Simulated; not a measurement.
Reactions of CH7FGeO2Si (`CO[SiH](F)[O][GeH3]`).

Program: an electronic-structure code. Geometries: PBE0-D4/def2-TZVP. ΔE: electronic, gas phase. CCSD(T)/CBS adds triple-zeta CCSD(T) − MP2 to the extrapolated MP2 energy (def2 sets, frozen cores). This one scheme is used for every species. For Ga, Ge outer-core shells are correlated without core-valence functions, which leaves a few kJ/mol of doubt a bond. Scalar relativity is left out up to krypton. Each species was taken in one conformer, which may not be the lowest.

(1) Order these by ΔE at CCSD(T)/CBS, lowest first. (Estimate.)
A. `CO[SiH](F)[O][GeH3]` + `NC#CN` → `CO[SiH](N)F` + `NC#C[O][GeH3]`
B. `CO[SiH](F)[O][GeH3]` + `CN=C=S` → `S=C=[N][GeH3]` + `CO[SiH](F)OC`
C. `CO[SiH](F)[O][GeH3]` + `[OH][GaH][SH]` → `O[SiH](F)[O][GeH3]` + `C[O][GaH][SH]`
D. `CO[SiH](F)[O][GeH3]` + `N#CC(F)(F)F` → `CO[SiH](F)C#N` + `FC(F)(F)[O][GeH3]`
E. `CO[SiH](F)[O][GeH3]` + `S[Si](Cl)(Cl)Cl` → `F[SiH](Cl)[O][GeH3]` + `CO[Si](S)(Cl)Cl`

Largest T1 diagnostic: 0.016, for `CN=C=S`.

Results:

(1) E (-8.9 kJ/mol), C (+3.3 kJ/mol), B (+28.7 kJ/mol), D (+41.3 kJ/mol), A (+99.5 kJ/mol).

Wall-clock times of runs on species here: PBE0-D4/def2-TZVP vibrational analysis (13 runs), 51 s to 3.1 min each. They ran on 2 to 4 threads of various AMD EPYC, Arm Neoverse and Intel Xeon processors (where recorded), plus one NVIDIA H100 GPU for one of the runs. Some shared hosts and GPUs; development build.
